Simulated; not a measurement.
All-electron atom: Es V in [Xe] 4f14 5d10 5f9 6s1.75 6p6 6f0.25 (fractional occupations, a model configuration). Calculated with a radial shooting solver on a logarithmic mesh with Libxc functionals: Dirac Kohn-Sham, PBE, spin-unpolarised, spherical densities, finite nucleus; open shells fill j = l - 1/2 first; Fermi nuclear charge, rms radius 5.85 fm (estimated from 0.836 A^(1/3) + 0.57 fm).

Radial electron density D(r) = 4 pi r^2 rho(r):

```
   r/bohr * D(r) (the largest magnitude, 190, reaches the edge; | marks zero)
0.0005062 |   *
0.0006971 |     *
  0.00096 |        *
 0.001322 |             *
 0.001821 |                   *
 0.002507 |                          *
  0.00348 |                                  *
 0.004793 |                                         *
   0.0066 |                                             *
  0.00909 |                                             *
  0.01252 |                                         *
  0.01724 |                                       *
  0.02374 |                                             *
  0.03269 |                                                      *
  0.04502 |                                                     *
    0.062 |                                             *
  0.08607 |                                                  *
   0.1185 |                                                     *
   0.1632 |                                     *
   0.2248 |                                      *
   0.3096 |                                    *
   0.4263 |                 *
   0.5871 |             *
   0.8085 |          *
    1.113 |     *
    1.533 |  *
    2.111 |*
    2.931 *
    4.036 *
    5.559 *
    7.655 *
```

D(r) has 4 maxima, at r = 0.00762, 0.0378, 0.107, 0.260 bohr, and minima at 0.0163, 0.0666, 0.187 bohr, inside which lie 2.12, 10.84, 30.34 electrons.

Timing: the calculation behind this needed 0.28 s on one thread (processor not recorded).
